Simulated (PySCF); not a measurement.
## Computed structure and properties of [ReOCl6]−

System: [ReOCl6]− (singlet); start: template (C5v). Method: PySCF 2.14.0, RKS TPSS, Re def2-SVP with ECP60, O def2-SVP, Cl def2-SVP; non-relativistic Hamiltonian with scalar-relativistic core potentials where named; density fitting; no spin-orbit coupling.

Input of the relaxation:

```python
mol = gto.M(atom='''
Re    -0.00000    -0.00000     0.12959
O     -0.00000    -0.00000     1.62439
Cl     0.00000     0.00000    -2.08381
Cl     2.21342    -0.00003     0.12959
Cl     0.68401     2.10508     0.12959
Cl    -1.79068     1.30104     0.12959
Cl    -1.79071    -1.30099     0.12959
Cl     0.68396    -2.10510     0.12959''',
    basis={'Re': 'def2-SVP', 'O': 'def2-SVP', 'Cl': 'def2-SVP'},
    ecp={'Re': 'def2-SVP'},
    charge=-1, spin=0)
mf = dft.RKS(mol, xc='TPSS')
mf.grids.atom_grid = (50, 194)
mf = mf.density_fit()  # fitting sets: Re def2-universal-JKFIT, O def2-universal-JKFIT, Cl def2-universal-JKFIT
mf.conv_tol = 1e-08; mf.max_cycle = 55
mf.kernel(dm0)  # dm0: converged density of the start geometry
# quasi-Newton relaxation in Cartesian coordinates to a largest gradient under 0.00045 Eh/bohr, steps kept in the point group
```

Run from Python with OMP_NUM_THREADS=4; the lines above give its settings. Where DIIS fails, smearing, a level shift and second-order steps follow.
It took 3 min on 4 threads of AMD EPYC (Zen 3), on a shared host, from the converged density of the start.

Course of the relaxation:

```
step  energy above end (eV)  largest force component within the symmetry (eV/Å)
   0                 5.3880                                              21.576
   1                 1.3607                                               5.217
   2                 0.2688                                               2.393
   3                 0.0196                                               0.326
   4                 0.0017                                               0.199
   5                 0.0003                                               0.121
   6                 0.0000                                               0.028
   7                 0.0000                                               0.016
```

Relaxed geometry (C5v):

```xyz
8

Re    0.0000    0.0000    0.1854
O     0.0000    0.0000    1.8933
Cl    0.0000    0.0000   -2.2109
Cl    2.4529    0.0000    0.0901
Cl    0.7580    2.3328    0.0901
Cl   -1.9844    1.4418    0.0901
Cl   -1.9844   -1.4417    0.0901
Cl    0.7580   -2.3328    0.0901
```

```tsv
contact	Å
Re1–O2 (O)	1.708
Re1–Cl3 (Cl)	2.396
Re1–Cl4 (Cl)	2.455
Re1–Cl5 (Cl)	2.455
Re1–Cl6 (Cl)	2.455
Re1–Cl7 (Cl)	2.455
Re1–Cl8 (Cl)	2.455
```

On the finer grid (75, 302):

The HOMO is -1.78 eV, the LUMO is -1.25 eV and the dipole about the centre of mass is 0.80 D. The set of Mulliken populations of Re1 outside the core potential is s 2.65, p 6.58, d 5.15, f 0.13 and the D3(BJ) dispersion energy (not in the energies) is -0.672 eV.

| atom | Mulliken (e) | Löwdin (e) | spin (e) |
| --- | --- | --- | --- |
| Re1 | 0.49 | -0.97 | 0.00 |
| O2 | -0.23 | 0.01 | 0.00 |
| Cl3 | -0.21 | 0.02 | 0.00 |
| Cl4 | -0.21 | -0.01 | 0.00 |
| Cl5 | -0.21 | -0.01 | 0.00 |
| Cl6 | -0.21 | -0.01 | 0.00 |
| Cl7 | -0.21 | -0.01 | 0.00 |
| Cl8 | -0.21 | -0.01 | 0.00 |

The gap is small, and the closed shell wasn't tested for a lower spin-broken solution.

No frequency check is given here. The steps kept the symmetry C5v of the start, so a lower state may lie off it.

Rigid scan of O along the line from its metal, all other atoms held (where the atom bridges, its other bond changes as well):

(distance to O2 (Å), energy (eV)): (1.41, 4.032), (1.51, 1.458), (1.61, 0.299), (1.71, 0.000), (1.81, 0.208), (1.91, 0.698), (2.01, 1.329)

Taking off one Cl (charge -1, singlet; the rest: singlet) in vacuum, both parts rigid, costs 4.69 eV; the small basis without counterpoise inflates it.

Rigid scan of Cl along the line from its metal, all other atoms held (where the atom bridges, its other bond changes as well):

distance to Cl3 (Å), energy (eV) and a bar:
```
     2.10      0.789 #####################
     2.20      0.298 ########
     2.30      0.063 ##
     2.40      0.000 
     2.50      0.050 #
     2.60      0.173 #####
     2.80      0.534 ##############
     3.10      1.134 ##############################
```

One start shape was tried, so this needn't be the lowest isomer.
